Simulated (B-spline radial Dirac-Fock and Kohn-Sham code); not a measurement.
Elastic scattering of 2.18 keV electrons by the Bh atom

The computed values come from a radial atomic solver: relativistic (Dirac) partial waves in the static field of the Dirac-Fock atom with Furness-McCarthy exchange, without polarisation or absorption potentials.

Input file task.json (cfg lists n, l and occupation; rrms is the nuclear radius in fm):

```json
{"items": [{
  "Z": 107,
  "q": 0,
  "cfg": [[1, 0, 2], [2, 0, 2], [2, 1, 6], [3, 0, 2], [3, 1, 6], [3, 2, 10], [4, 0, 2], [4, 1, 6], [4, 2, 10], [4, 3, 14], [5, 0, 2], [5, 1, 6], [5, 2, 10], [5, 3, 14], [6, 0, 2], [6, 1, 6], [6, 2, 5], [7, 0, 2]],
  "A": 270,
  "rrms": 5.9733,
  "do": "elastic",
  "energies": [[2180.0, 0]],
  "theta": [0, 10, 20, 30, 40, 50, 60, 70, 80, 90, 100, 110, 120, 130, 140, 150, 160, 170, 180]
}]}
```

Run with: `python xray2_run.py task.json out`

```
θ (°)  dσ/dΩ (Å²/sr)  Sherman function
    0           69.1             0.000
   10           3.45            -0.004
   20          0.475            -0.003
   30          0.178             0.051
   40         0.0837             0.030
   50         0.0426            -0.146
   60         0.0312            -0.150
   70         0.0318             0.107
   80         0.0248             0.309
   90        0.00899             0.427
  100        0.00466            -0.675
  110         0.0220            -0.279
  120         0.0394            -0.085
  130         0.0298             0.025
  140        0.00437             0.223
  150         0.0114            -0.268
  160         0.0799            -0.086
  170          0.174            -0.033
  180          0.218             0.000
```

The total elastic cross section is 2.35 Å², the first transport cross section 0.411 Å² and the second, weighted with (3/2) sin²θ, 0.411 Å². The mean deflection is ⟨1 − cos θ⟩ = 0.175, and 7.2 % of the collisions scatter beyond 90°.

On this grid of angles the cross section has minima near 60°, 100°, 140°.
